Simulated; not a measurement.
`C[SiH2][BH][ZnH]` + `C#CO` → `C#C[BH][ZnH]` + `C[SiH2]O`  (formal exchange of groups at a B–Si bond)

Isolated molecules relaxed with PBE0-D4/def2-TZVP; ΔE leaves out vibrations. CCSD(T)/CBS is the MP2 limit (def2-TZVPP, def2-QZVPP) plus CCSD(T) − MP2 in def2-TZVPP, frozen cores. This one scheme is used for every species. DFT in def2-TZVPP. Scalar relativity is left out up to krypton. Each species was taken in one conformer, which may not be the lowest.

| species | ωB97X-V energy (Eh) |
| --- | --- |
| `C[SiH2][BH][ZnH]` | -2135.79811 |
| `C#CO` | -152.55370 |
| `C#C[BH][ZnH]` | -1881.98715 |
| `C[SiH2]O` | -406.46106 |

Work out ΔE.

ΔE = (-1881.98715) + (-406.46106) − (-2135.79811) − (-152.55370) = -0.09640 Eh = -2.62 eV. CCSD(T)/CBS gives -2.78 eV.

Largest T1 diagnostic among the species: 0.016.

From PBE to PBE0 (25 % exact exchange), in def2-TZVPP and without D4, ΔE moves by −0.05 eV.

Wall-clock times of runs on species here: PBE0-D4/def2-TZVP vibrational analysis (3 runs), 10 s to 2.1 min each. They ran on 2 to 4 threads of Arm Neoverse V2 (where recorded). Some shared hosts; development build.
